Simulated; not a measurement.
The numbers below are computed, except where a source is named.
Numerical settings for the thorium ion Th3+, [Rn] 5f1. Level of theory: scalar-relativistic Kohn-Sham, BLYP, spin-polarised, spherical densities, finite nucleus; open shells are filled with parallel spins first (spin-orbit coupling, left out, can overturn this in heavy ions); Fermi nuclear charge, rms radius 5.7848 fm (a radial shooting solver on a logarithmic mesh with Libxc functionals). The defaults (mesh step 0.008 in ln r, mesh end at 40 bohr or more with all orbitals vanishing there, Anderson mixing 0.5 over 9 steps, residual threshold near 1e-9 with the energy settled to 1e-9 hartree or 1e-11 of itself, here a cap of 72 iterations) give E = -26433.377 hartree and 5f at -22.742 eV in 16 iterations. Run on one thread of a shared host, so times are rough (Arm Neoverse V1): 0.35 s of CPU time, 0.35 s wall, 16 iterations on 2259 mesh points. Changes against that run (0 stands for a change within the tolerance of the run):

setting                     iterations  converged  E (mhartree)  e(5f) (meV)  CPU (s)
mesh step in ln r 0.03              15        yes       +0.0149     -0.00309     0.11
mesh step in ln r 0.02              15        yes      +0.00155            0     0.15
mesh step in ln r 0.2                4         no      diverged            -     0.02
mesh end (bohr) 2                    4         no      diverged            -     0.18
mesh end (bohr) 8                   16        yes      +0.00697       +0.715     0.34
residual threshold 1e-13            30        yes             0            0     0.46
residual threshold 1e-05            11        yes             0       +0.027     0.28
mixing 0.01                         24        yes             0            0      0.5
linear mixing, mixing 1             72         no     +1.42e+04    +1.23e+04      2.5
linear mixing, mixing 0.05          72         no         -40.7         -206      1.6
mixing history 20                   20        yes             0            0     0.41
iteration cap 2                      2         no      +3.9e+03    -2.53e+04     0.07

No run marked as converged misses the energy by more than 1 mhartree. A mesh that ends early acts as a hard wall.
